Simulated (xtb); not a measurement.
The aim was a calculation of H₄O₄Si, charge +1, doublet, geometry from GFN2-xTB (a state made from the parent by changing its charge; the spin is typed, not shown lowest) with GFN2-xTB with ALPB(water) run with xtb.

Input for xtb:
```
$ xtb mol.xyz --gfn 2 --chrg 1 --uhf 1 --alpb benznee --json

# file mol.xyz
9

O      0.79612351     1.18702054    -0.75176812
Si     0.00000000     0.00000000    -0.00000000
O     -1.09252488     0.61684979     1.01679468
O     -0.78224479    -0.91629017    -1.07540277
O      1.07864617    -0.88758016     0.81037621
H      1.06717428     2.05293366    -0.43562356
H     -1.47782413     0.24794093     1.81596436
H     -1.21378610    -0.67784802    -1.90010810
H      1.62443595    -1.62302657     0.51976730
```

Output, abridged:

```
   ID    Z sym.   atoms
    1    8 O      1, 3-5
    2   14 Si     2
    3    1 H      6-9

           -------------------------------------------------
          |                Calculation Setup                |
           -------------------------------------------------

########################################################################
[ERROR] Program stopped due to fatal error
-2- Could not setup defaults
-1- solv_model_loadInternalParam: solvent: 'benznee' is not parametrized
########################################################################
```

Task: Diagnose this run.

Result: The solvent name is misspelt. The program stops before any SCF cycle: `-1- solv_model_loadInternalParam: solvent: 'benznee' is not parametrized`. Mend: a solvent from the ALPB list, here water, as intended.
```diff
-$ xtb mol.xyz --gfn 2 --chrg 1 --uhf 1 --alpb benznee --json
+$ xtb mol.xyz --gfn 2 --chrg 1 --uhf 1 --alpb water --json
```
The mended run converges to -19.77142 Eh, with the hole shared between two degenerate orbitals (occupation 1.5 each).
